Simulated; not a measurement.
Reactions of C₂H₄FGa (`C=[CH][GaH][F]`).

Isolated molecules relaxed with PBE0-D4/def2-TZVP; ΔE leaves out vibrations. CBS: MP2 limit from def2 TZ/QZ plus the TZ coupled-cluster correction, frozen cores. This one scheme is used for every species, atoms too. Open shells (•) are unrestricted, without spin–orbit coupling. Spin–orbit coupling would lower the free atoms: a little for C, F; clearly for Ga. Bonds to Ga, Ge, Se are less sure, by a few kJ/mol each and by 10 to 20 or more in all where they break to atoms, as the def2 sets lack core-valence functions. Scalar relativity is left out up to krypton. Each species was taken in one conformer, which may not be the lowest.

(1) Order these by ΔE at CCSD(T)/CBS, lowest first. (An estimate is asked.)
A. `C=[CH][GaH][F]` + `O[SiH2][SeH]` → `C=C[Se][SiH2]O` + `[F][GaH2]`
B. `C=[CH][GaH][F]` + GeH₄ → `C=[CH][GaH][GeH3]` + H–F
C. `C=[CH][GaH][F]` + HCl → `C=[CH][GaH][Cl]` + H–F
D. `C=[CH][GaH][F]` + `[SiH3][SiH2]Cl` → `C=C[SiH2][SiH2]Cl` + `[F][GaH2]`
E. `C=[CH][GaH][F]` → 2 C• + F• + Ga• + 4 H•
F. `C=[CH][GaH][F]` + HCl → `[F][GaH][Cl]` + ethylene
G. `C=[CH][GaH][F]` + H₂S → `[F][GaH][SH]` + ethylene
H. `C=[CH][GaH][F]` + `CC(C)N` → `CC(C)[NH][GaH][F]` + ethylene

Largest T1 diagnostic: 0.014, for `[F][GaH2]`.

Results:

(1) F (-1.19 eV), G (-0.95 eV), H (-0.52 eV), C (-0.37 eV), D (+0.06 eV), A (+0.44 eV), B (+0.59 eV), E (+30.41 eV).

Wall-clock times of runs on species here (2 to 15 atoms): PBE0-D4/def2-TZVP relaxation (17 runs), 0.6 to 74 s each on 2 to 4 threads, plus one NVIDIA H100 GPU for one of the runs; PBE0-D4/def2-TZVP vibrational analysis (15 runs), 1.2 s to 4.6 min each on 2 to 4 threads. They ran on various AMD EPYC, Arm Neoverse and Intel Xeon processors (where recorded). Some hosts and some GPUs were shared, so the times are rough. The program was a development build.
